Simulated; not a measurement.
Relaxation of BHF (start shape: bent 90). Method: Hartree-Fock/def2-TZVP, unrestricted as run.

Input:
```yaml
crystal:
  periodic: [false, false, false]
  atoms:
    - { symbol: B, position_ang: [0.0605, 0.0, -0.5958] }
    - { symbol: H, position_ang: [0.8634, 0.0, 0.2071] }
    - { symbol: F, position_ang: [-0.9239, 0.0, 0.3887] }
basis:
  gaussian: { orbitals: def2-TZVP }
hamiltonian:
  xc: hf
magnetization:
  spin_polarized: true
  initial_magnetization: 1
relax:
  f_tol: 0.004
  max_steps: 150
  escape_saddle: false
```

Output:

```
[...]
integrals: 0.01 GiB planned
466 factors; their error is unknown
mean field: 0.10 GiB planned
mean field evaluation 1: about -3391.4433 eV, gradient 1.8e1 eV
mean field evaluation 2: about -3392.6067 eV, gradient 1.3e1 eV
mean field evaluation 4: about -3393.2131 eV, gradient 9.8e-1 eV
mean field evaluation 8: about -3393.2399 eV, gradient 5.6e-2 eV
mean field -3393.30240048 eV, -124.7015631547 hartree, gradient 1.1e-5 eV, S^2 0.753842; 0 other end points of the search recorded, 0 dependent functions left out
the calculation of the forces begins
reference -3393.30240048 eV, -124.7015631547 hartree; 8, 7 occupied and 60, 61 virtual orbitals, 466 factors
relax step   1: F+E_penalty+E_count = -3393.30240048 eV  Δ(F+E_penalty+E_count) = +0.000e0 eV  max|allowed force component| = 3.706e0 eV/Å  Δτ_max = 0.0000 Å  (40 SCF iters, accepted)
these checks for a lower state are left out or cut short: starts, cluster_reference, orbital_swaps, neighbouring_geometries, increment
integrals: 0.01 GiB planned
466 factors; their error is unknown
mean field: 0.10 GiB planned
mean field evaluation 16: about -3393.8671 eV, gradient 6.7e0 eV
mean field -3394.16437297 eV, -124.7332400594 hartree, gradient 1.5e-5 eV, S^2 0.753328; 0 other end points of the search recorded, 0 dependent functions left out
the calculation of the forces begins
reference -3394.16437297 eV, -124.7332400594 hartree; 8, 7 occupied and 60, 61 virtual orbitals, 466 factors
relax step   2: F+E_penalty+E_count = -3394.16437297 eV  Δ(F+E_penalty+E_count) = -8.620e-1 eV  max|allowed force component| = 2.601e0 eV/Å  Δτ_max = 0.1950 Å  (40 SCF iters, accepted)
these checks for a lower state are left out or cut short: starts, cluster_reference, orbital_swaps, neighbouring_geometries, increment
integrals: 0.01 GiB planned
466 factors; their error is unknown
mean field: 0.10 GiB planned
mean field -3394.26944187 eV, -124.7371012702 hartree, gradient 1.5e-5 eV, S^2 0.752820; 0 other end points of the search recorded, 0 dependent functions left out
the calculation of the forces begins
reference -3394.26944187 eV, -124.7371012702 hartree; 8, 7 occupied and 60, 61 virtual orbitals, 466 factors
relax step   3: F+E_penalty+E_count = -3394.26944187 eV  Δ(F+E_penalty+E_count) = -1.051e-1 eV  max|allowed force component| = 1.529e0 eV/Å  Δτ_max = 0.0989 Å  (39 SCF iters, accepted)
these checks for a lower state are left out or cut short: starts, cluster_reference, orbital_swaps, neighbouring_geometries, increment
integrals: 0.01 GiB planned
466 factors; their error is unknown
mean field: 0.10 GiB planned
mean field evaluation 32: about -3394.2474 eV, gradient 1.8e0 eV
mean field -3394.32566876 eV, -124.7391675702 hartree, gradient 1.6e-5 eV, S^2 0.753165; 0 other end points of the search recorded, 0 dependent functions left out
the calculation of the forces begins
reference -3394.32566876 eV, -124.7391675702 hartree; 8, 7 occupied and 60, 61 virtual orbitals, 466 factors
relax step   4: F+E_penalty+E_count = -3394.32566876 eV  Δ(F+E_penalty+E_count) = -5.623e-2 eV  max|allowed force component| = 1.496e-1 eV/Å  Δτ_max = 0.0304 Å  (34 SCF iters, accepted)
these checks for a lower state are left out or cut short: starts, cluster_reference, orbital_swaps, neighbouring_geometries, increment
integrals: 0.01 GiB planned
466 factors; their error is unknown
mean field: 0.10 GiB planned
mean field -3394.32637876 eV, -124.7391936625 hartree, gradient 1.5e-5 eV, S^2 0.753215; 0 other end points of the search recorded, 0 dependent functions left out
the calculation of the forces begins
reference -3394.32637876 eV, -124.7391936625 hartree; 8, 7 occupied and 60, 61 virtual orbitals, 466 factors
relax step   5: F+E_penalty+E_count = -3394.32637876 eV  Δ(F+E_penalty+E_count) = -7.100e-4 eV  max|allowed force component| = 2.190e-2 eV/Å  Δτ_max = 0.0037 Å  (35 SCF iters, accepted)
these checks for a lower state are left out or cut short: starts, cluster_reference, orbital_swaps, neighbouring_geometries, increment
integrals: 0.01 GiB planned
466 factors; their error is unknown
mean field: 0.10 GiB planned
mean field -3394.32638678 eV, -124.7391939570 hartree, gradient 1.6e-5 eV, S^2 0.753218; 0 other end points of the search recorded, 0 dependent functions left out
the calculation of the forces begins
reference -3394.32638678 eV, -124.7391939570 hartree; 8, 7 occupied and 60, 61 virtual orbitals, 466 factors
relax step   6: F+E_penalty+E_count = -3394.32638678 eV  Δ(F+E_penalty+E_count) = -8.014e-6 eV  max|allowed force component| = 1.188e-4 eV/Å  Δτ_max = 0.0006 Å  (36 SCF iters, accepted)
integrals: 0.01 GiB planned
466 factors; their error is unknown
mean field: 0.10 GiB planned
mean field evaluation 64: about -3394.2665 eV, gradient 1.2e-1 eV
mean field -3394.32638678 eV, -124.7391939570 hartree, gradient 1.6e-5 eV, S^2 0.753218; 1 other end points of the search recorded, 0 dependent functions left out
the calculation of the forces begins
reference -3394.32638678 eV, -124.7391939570 hartree; 8, 7 occupied and 60, 61 virtual orbitals, 466 factors
Total energy: -3394.32638678 eV, -124.7391939570 hartree
Atom 0 at     0.003062     0.000000    -0.406542 Å, force     0.000112    -0.000000    -0.000028 eV/Å
Atom 1 at     1.079694     0.000000     0.111703 Å, force    -0.000119    -0.000000    -0.000013 eV/Å
Atom 2 at    -1.082757    -0.000000     0.294839 Å, force     0.000006     0.000000     0.000041 eV/Å
Dipole moment:     0.153808     0.000000     0.008047 e Å
```

Vibrations at the relaxed geometry, end of the output:

```
these checks for a lower state are left out or cut short: stability, starts, cluster_reference, orbital_swaps, neighbouring_geometries, increment
integrals: 0.01 GiB planned
466 factors; their error is unknown
mean field: 0.10 GiB planned
mean field evaluation 96: about -3394.3264 eV, gradient 8.2e-5 eV
mean field -3394.32636192 eV, -124.7391930434 hartree, gradient 2.7e-6 eV, S^2 0.753220; 0 other end points of the search recorded, 0 dependent functions left out
the calculation of the forces begins
reference -3394.32636192 eV, -124.7391930434 hartree; 8, 7 occupied and 60, 61 virtual orbitals, 466 factors
Total energy: -3394.32638678 eV, -124.7391939570 hartree
Atom 0 at     0.003062     0.000000    -0.406542 Å, force     0.000111     0.000000    -0.000026 eV/Å
Atom 1 at     1.079694     0.000000     0.111703 Å, force    -0.000119    -0.000000    -0.000013 eV/Å
Atom 2 at    -1.082757     0.000000     0.294839 Å, force     0.000008     0.000000     0.000039 eV/Å
Dipole moment:     0.153808     0.000000     0.008047 e Å
Vibrations: 1084.16 1398.42 2652.83 cm⁻¹, zero-point energy 0.318355 eV
```

Outcome: the intended bonds are there, in a shape that is bent, 121°; minimum. <S²> = 0.75. Bonds are judged by distance (1.2 times the sum of covalent radii, 1.32 for bridging hydrogen, 1.5 where pieces are held stiffly; atoms across a flat four-ring of two O, N, S or halogen bridges, and doubly bridged s-block atoms, are not joined).
